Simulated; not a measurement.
Relaxation of GeF4 (start shape: square pyramidal cap; pre-relaxed with PBE-D3(BJ)/def2-TZVP). Method: frozen-core MP2/def2-TZVP, restricted.

Input:
```yaml
crystal:
  periodic: [false, false, false]
  atoms:
    - { symbol: Ge, position_ang: [0.0, 0.0, 0.000143] }
    - { symbol: F, position_ang: [1.743644, 0.0, -0.000036] }
    - { symbol: F, position_ang: [0.0, 1.743644, -0.000036] }
    - { symbol: F, position_ang: [-1.743644, 0.0, -0.000036] }
    - { symbol: F, position_ang: [0.0, -1.743644, -0.000036] }
basis:
  gaussian: { orbitals: def2-TZVP }
correlation:
  method: mp2
scf:
  omitted_lower_state_checks: [cluster_reference, increment]
magnetization:
  spin_polarized: false
relax:
  f_tol: 0.004
  max_steps: 150
  escape_saddle: false
```

Output:

```
[...]
these checks for a lower state are left out or cut short: cluster_reference, increment
integrals: 0.23 GiB planned
1214 factors; integrals over basis functions are off by at most 3.6e-4 eV
mean field: 0.76 GiB planned
mean field evaluation 1: about -67299.4761 eV, gradient 5.3e1 eV
mean field evaluation 2: about -67299.6665 eV, gradient 5.3e1 eV
mean field evaluation 4: about -67303.9407 eV, gradient 2.6e0 eV
mean field evaluation 8: about -67303.9813 eV, gradient 3.2e-1 eV
mean field evaluation 16: about -67303.9815 eV, gradient 3.1e-6 eV
mean field -67303.98149490 eV, -2473.3756996606 hartree, gradient 3.1e-6 eV, S^2 0.000000; 0 other end points of the search recorded, 0 dependent functions left out
13 core orbitals not correlated
reference -67303.98149490 eV, -2473.3756996606 hartree; 21, 21 occupied and 138, 138 virtual orbitals, 1214 factors
densities: 0.67 GiB planned
second order -34.09956502 eV of doubles, -0.00000000 eV of singles
the calculation of the forces begins
relax step   1: F+E_penalty+E_count = -67338.08105993 eV  Δ(F+E_penalty+E_count) = +0.000e0 eV  max|allowed force component| = 9.309e-1 eV/Å  Δτ_max = 0.0000 Å  (59 SCF iters, accepted)
these checks for a lower state are left out or cut short: starts, cluster_reference, orbital_swaps, neighbouring_geometries, increment
integrals: 0.23 GiB planned
1214 factors; integrals over basis functions are off by at most 3.5e-4 eV
mean field: 0.76 GiB planned
mean field -67304.10272369 eV, -2473.3801547361 hartree, gradient 2.7e-6 eV, S^2 0.000000; 0 other end points of the search recorded, 0 dependent functions left out
13 core orbitals not correlated
reference -67304.10272369 eV, -2473.3801547361 hartree; 21, 21 occupied and 138, 138 virtual orbitals, 1214 factors
densities: 0.67 GiB planned
second order -34.02335142 eV of doubles, -0.00000000 eV of singles
the calculation of the forces begins
mean field evaluation 32: about -67304.1027 eV, gradient 2.7e-6 eV
relax step   2: F+E_penalty+E_count = -67338.12607511 eV  Δ(F+E_penalty+E_count) = -4.502e-2 eV  max|allowed force component| = 3.979e-1 eV/Å  Δτ_max = 0.0168 Å  (56 SCF iters, accepted)
these checks for a lower state are left out or cut short: starts, cluster_reference, orbital_swaps, neighbouring_geometries, increment
integrals: 0.23 GiB planned
1214 factors; integrals over basis functions are off by at most 3.4e-4 eV
mean field: 0.76 GiB planned
mean field -67304.16641973 eV, -2473.3824955226 hartree, gradient 2.7e-6 eV, S^2 0.000000; 0 other end points of the search recorded, 0 dependent functions left out
13 core orbitals not correlated
reference -67304.16641973 eV, -2473.3824955226 hartree; 21, 21 occupied and 138, 138 virtual orbitals, 1214 factors
densities: 0.67 GiB planned
second order -33.96893864 eV of doubles, -0.00000000 eV of singles
the calculation of the forces begins
relax step   3: F+E_penalty+E_count = -67338.13535837 eV  Δ(F+E_penalty+E_count) = -9.283e-3 eV  max|allowed force component| = 2.143e-2 eV/Å  Δτ_max = 0.0122 Å  (57 SCF iters, accepted)
these checks for a lower state are left out or cut short: starts, cluster_reference, orbital_swaps, neighbouring_geometries, increment
integrals: 0.23 GiB planned
1214 factors; integrals over basis functions are off by at most 3.4e-4 eV
mean field: 0.76 GiB planned
mean field -67304.16357570 eV, -2473.3823910064 hartree, gradient 2.7e-6 eV, S^2 0.000000; 0 other end points of the search recorded, 0 dependent functions left out
13 core orbitals not correlated
reference -67304.16357570 eV, -2473.3823910064 hartree; 21, 21 occupied and 138, 138 virtual orbitals, 1214 factors
densities: 0.67 GiB planned
second order -33.97180829 eV of doubles, -0.00000000 eV of singles
the calculation of the forces begins
relax step   4: F+E_penalty+E_count = -67338.13538400 eV  Δ(F+E_penalty+E_count) = -2.563e-5 eV  max|allowed force component| = 1.554e-3 eV/Å  Δτ_max = 0.0006 Å  (57 SCF iters, accepted)
these checks for a lower state are left out or cut short: cluster_reference, increment
integrals: 0.23 GiB planned
1214 factors; integrals over basis functions are off by at most 3.4e-4 eV
mean field: 0.76 GiB planned
mean field evaluation 64: about -67304.1635 eV, gradient 3.8e-3 eV
mean field -67304.16357570 eV, -2473.3823910064 hartree, gradient 2.7e-6 eV, S^2 0.000000; 1 other end points of the search recorded, 0 dependent functions left out
13 core orbitals not correlated
reference -67304.16357570 eV, -2473.3823910064 hartree; 21, 21 occupied and 138, 138 virtual orbitals, 1214 factors
densities: 0.67 GiB planned
second order -33.97180829 eV of doubles, -0.00000000 eV of singles
the calculation of the forces begins
Total energy: -67338.13538400 eV, -2474.6308319343 hartree
Atom 0 at     0.000000     0.000000     0.000000 Å, force    -0.000000    -0.000000    -0.000005 eV/Å
Atom 1 at     1.715293    -0.000000    -0.000000 Å, force    -0.001554    -0.000000     0.000001 eV/Å
Atom 2 at    -0.000000     1.715293    -0.000000 Å, force     0.000000    -0.001554     0.000001 eV/Å
Atom 3 at    -1.715293    -0.000000    -0.000000 Å, force     0.001554     0.000000     0.000001 eV/Å
Atom 4 at    -0.000000    -1.715293    -0.000000 Å, force    -0.000000     0.001554     0.000001 eV/Å
Dipole moment:     0.000000     0.000000     0.000001 e Å
Checks for a lower state left out: cluster_reference, increment
```

Vibrations at the relaxed geometry, end of the output:

```
densities: 0.67 GiB planned
second order -33.97020447 eV of doubles, -0.00000000 eV of singles
the calculation of the forces begins
mean field evaluation 96: about -67304.1652 eV, gradient 2.7e-6 eV
WARN: phonons: modes at or below zero, which the zero-point energy, F, S and C_V leave out: 1, the lowest at -187.33 cm⁻¹ …
Total energy: -67338.13540546 eV, -2474.6308327230 hartree
Atom 0 at     0.000000     0.000000     0.000000 Å, force     0.000000     0.000000     0.000000 eV/Å
Atom 1 at     1.715293     0.000000    -0.000000 Å, force    -0.001577     0.000000    -0.000000 eV/Å
Atom 2 at     0.000000     1.715293    -0.000000 Å, force    -0.000000    -0.001577    -0.000000 eV/Å
Atom 3 at    -1.715293     0.000000    -0.000000 Å, force     0.001577    -0.000000     0.000000 eV/Å
Atom 4 at     0.000000    -1.715293    -0.000000 Å, force     0.000000     0.001577    -0.000000 eV/Å
Dipole moment:    -0.000000     0.000000     0.000000 e Å
Vibrations: -187.33 290.31 344.48 344.48 387.28 620.58 713.34 799.70 799.70 cm⁻¹, zero-point energy 0.266558 eV
Checks for a lower state left out: cluster_reference, increment
```

Outcome: the intended bonds are there, in a shape that is square planar; first-order saddle, 187i cm⁻¹. The symmetry of the start probably held the run here. Following the imaginary mode down leads 204.2 kJ/mol lower, to a minimum (same bonds, tetrahedral; Td). Bonds are judged by distance (1.2 times the sum of covalent radii, 1.32 for bridging hydrogen, 1.5 where pieces are held stiffly; atoms across a flat four-ring of two O, N, S or halogen bridges, and doubly bridged s-block atoms, are not joined).
